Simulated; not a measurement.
Two structures of C₂H₄BrCl, singlet, reached by relaxing down either side of one saddle point (PBE0-D4/def2-TZVP). Energies are electronic, without zero-point energy. Computed with an electronic-structure code (basis: def2-TZVPP and def2-QZVPP); correlated methods freeze the cores. Filled d shells of the heavier atoms are correlated. The def2 sets are not built for correlating such inner shells, so the correlated values are less sure here. Extrapolation: Hartree–Fock as exp(−7.88 √X), correlation as X^−2.97. First:

Br1  (-1.924, -1.125, -0.069)
C2  (-0.030, -0.677, 0.015)
H3  (0.425, -1.250, -0.788)
Cl4  (0.682, -1.266, 1.524)
C5  (0.171, 0.805, -0.140)
H6  (1.240, 1.029, -0.125)
H7  (-0.250, 1.139, -1.090)
H8  (-0.314, 1.346, 0.673)
(Å)

Second:

```
8
angstrom
Br -2.9234 0.1079 0.7340
C 0.7806 -0.6310 -0.2218
H 0.6341 -1.2980 -1.0623
Cl 1.1839 -1.4532 1.2289
C 0.6552 0.6841 -0.3060
H 0.8145 1.3327 0.5465
H 0.4026 1.1350 -1.2582
H -1.5474 0.1226 0.3389
```

Which bonds change from the first to the second?

C₂H₄BrCl (CC(Cl)Br) → C₂H₃Cl (C=CCl) + HBr; bonds formed: Br1–H8; bonds broken: Br1–C2, C5–H8.

Give the saddle point's structure and its height above each. (An estimate is asked for; the value comes from the calculation.)

By the calculation: 2.486 eV above the first and 1.669 eV above the second (CCSD(T) at an estimated basis limit (MP2 extrapolated from triple and quadruple zeta, plus CCSD(T) − MP2 in triple zeta)).
```json
{"atom": "Br1", "x (Å)": "-2.3861", "y (Å)": "-0.5410", "z (Å)": "0.4232"}
{"atom": "C2", "x (Å)": "0.4637", "y (Å)": "-0.6507", "z (Å)": "-0.1030"}
{"atom": "H3", "x (Å)": "0.1098", "y (Å)": "-1.3049", "z (Å)": "-0.8900"}
{"atom": "Cl4", "x (Å)": "1.1677", "y (Å)": "-1.4259", "z (Å)": "1.1879"}
{"atom": "C5", "x (Å)": "0.3247", "y (Å)": "0.7455", "z (Å)": "-0.1645"}
{"atom": "H6", "x (Å)": "0.8854", "y (Å)": "1.3283", "z (Å)": "0.5588"}
{"atom": "H7", "x (Å)": "0.2732", "y (Å)": "1.1495", "z (Å)": "-1.1740"}
{"atom": "H8", "x (Å)": "-0.8384", "y (Å)": "0.6993", "z (Å)": "0.1616"}
```

The T1 diagnostic stays at or below 0.028. The T1 diagnostic is large here, which may signal multireference character or strong orbital relaxation, so CCSD(T) is less sure.

For scale, one of the runs: CCSD(T)/def2-TZVPP, 208 basis functions, launched by `dft run in.yaml --threads 4 --pin off --events-out ev --progress --plain --max-ram 9574MiB`. The run took 75 s on 4 CPU threads of a Oxide Virtual Turin-like (shared host), with 2.8 GiB of host memory at its peak.
